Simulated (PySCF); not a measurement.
**What settings do to a single point of [BiCl4]−**

The sound run of [BiCl4]− (singlet) uses PySCF 2.14.0, RKS r2SCAN, Bi def2-SVP with ECP60, Cl def2-SVP; non-relativistic Hamiltonian with scalar-relativistic core potentials where named; density fitting; no spin-orbit coupling, grid (50, 194), threshold 1e-8 Eh and 55 cycles, at the relaxed geometry:

```xyz
5

Bi    0.0000    0.0000    0.0000
Cl    1.5125    1.5125    1.5125
Cl   -1.5125   -1.5125    1.5125
Cl    1.5125   -1.5125   -1.5125
Cl   -1.5125    1.5125   -1.5125
```

There Bi1 has a Mulliken charge of 0.96 e and the dipole about the centre of mass is 0.00 D. Each run below changes one thing and starts from free metal ions and neutral atoms unless it says otherwise; with 55 cycles, smearing, a level shift and second-order steps follow where DIIS fails, and their cycles count. Energy shifts count from the sound run.

```
                                                       change    outcome  cycles  energy shift (eV)  largest force component (eV/Å)  charge on Bi1 (e)  dipole about the centre of mass (D)
start from a density of up to 30 smeared cycles (not counted)  converged       7             0.0000                            0.00               0.96                                 0.00
                                             threshold 0.0001  converged       6             0.0001                            0.00               0.96                                 0.00
                                               grid (99, 590)  converged       9            -0.0520                            0.01               0.96                                 0.00
                      Cl2 put 0.5 Å from Bi1, limit 67 cycles  converged      13            2298.16                         7619.37               0.28                                 6.62
```

Question: How does the run with this change end: charge changed by +1, spin kept, limit 77 cycles?

Answer: outcome refused.

Unsound on purpose, so not properties of the compound: Cl2 put 0.5 Å from Bi1, limit 67 cycles.

Forces carry noise of the integration grid, about 0.01 to 0.03 eV/Å.

No frequency check is given that shows the relaxed geometry to be a minimum.

Cost: 6 of the runs behind this (PySCF; inputs of 5 atoms) took 3.3 to 16 s of wall time each (median 7.8 s), on 2 threads of Arm Neoverse V1. The hosts were shared with other jobs.
